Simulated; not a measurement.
A made-up structure of C₂H₅OSi (charge +1), singlet:

```json
{"atom": "C1", "x (Å)": "-0.3341", "y (Å)": "1.6805", "z (Å)": "-0.6912"}
{"atom": "Si2", "x (Å)": "0.1560", "y (Å)": "0.2854", "z (Å)": "-0.8392"}
{"atom": "C3", "x (Å)": "0.3731", "y (Å)": "-0.9427", "z (Å)": "-0.2407"}
{"atom": "O4", "x (Å)": "-0.0484", "y (Å)": "-0.9501", "z (Å)": "1.1957"}
{"atom": "H5", "x (Å)": "0.4883", "y (Å)": "2.4033", "z (Å)": "-0.5797"}
{"atom": "H6", "x (Å)": "-1.3397", "y (Å)": "1.8189", "z (Å)": "-1.1164"}
{"atom": "H7", "x (Å)": "0.7965", "y (Å)": "-1.7629", "z (Å)": "-0.7841"}
{"atom": "H8", "x (Å)": "0.7493", "y (Å)": "-1.0126", "z (Å)": "1.7622"}
{"atom": "H9", "x (Å)": "-0.8409", "y (Å)": "-1.5199", "z (Å)": "1.2935"}
```

It is relaxed with PBE-D4/def2-SVP and then PBE0-D4/def2-TZVP. Atoms count as bonded within 1.22 times the sum of their covalent radii (H–H: 0.88 Å). The end point is not checked to be a true minimum.

Question: Does its bonding change? (Judge from chemistry; the calculation decides.)

Answer: By the calculation: No: no bond forms or breaks.

Where it ends: The first stage lowers the energy by 5.48 eV in 8 steps. It ends as C₂H₅OSi ([CH2][Si][CH][OH2]), total charge +1:
| atom | x (Å) | y (Å) | z (Å) |
| --- | --- | --- | --- |
| C1 | -0.3915 | 2.0527 | -0.9004 |
| Si2 | 0.1169 | 0.4329 | -0.8656 |
| C3 | 0.3791 | -1.0782 | -0.1155 |
| O4 | 0.0172 | -1.2544 | 1.3034 |
| H5 | 0.3489 | 2.8472 | -0.8615 |
| H6 | -1.3429 | 2.3054 | -1.3607 |
| H7 | 0.7936 | -1.9778 | -0.5449 |
| H8 | 0.7754 | -1.4284 | 1.8895 |
| H9 | -0.6966 | -1.8993 | 1.4556 |

Labels in which every atom is bracketed show which atoms are joined, not bond orders.

For scale, one of the runs: PBE0-D4/def2-TZVP relaxation, 160 basis functions, launched by `dft run in.yaml --threads 2 --pin off --events-out ev --progress --plain --max-ram 4352MiB`. The run took about 18 s on 2 CPU threads of an Intel Xeon 6975P-C (shared host).
